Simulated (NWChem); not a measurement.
System: AlH$_{4}$SF; SMILES of its parts S.[F][AlH2]

Here is an NWChem input.

```
start job
memory heap 200 mb stack 900 mb global 1100 mb
geometry units angstroms noautosym nocenter noautoz
  Al    -0.684044    -0.968157     0.016336
  H     -1.544652    -0.927165     1.352475
  H     -1.320914    -0.909648    -1.439166
  F      0.836864    -1.661862     0.133814
  S      0.088489     1.516388     0.095936
  H      0.927085     1.431455     1.149816
  H      1.086302     1.446910    -0.809946
end
basis spherical
  Al library def2-tzvp
  H library def2-tzvp
  F library def2-tzvp
  S library def2-tzvp
end
dft
  xc hfexch
  iterations 150
end
property
  efieldgrad
end
task dft property
```

Coordinates come from a B3LYP/6-31G* (spherical d) optimisation.

Vzz is the largest principal value of the second derivative of the potential at the nucleus (NWChem prints the opposite sign); η is the asymmetry. Non-relativistic.

Atoms are numbered as in the input.

**Question.** Predict the main results of this run. (Hartree-Fock/def2-TZVP.) Quantities: Vzz Al1 (a.u.); η Al1; Vzz S5 (a.u.); η S5.

**Answer.** 
| Property | Result |
|---|---|
| Vzz Al1 (a.u.) | 1.045 |
| η Al1 | 0.40 |
| Vzz S5 (a.u.) | -2.432 |
| η S5 | 0.75 |
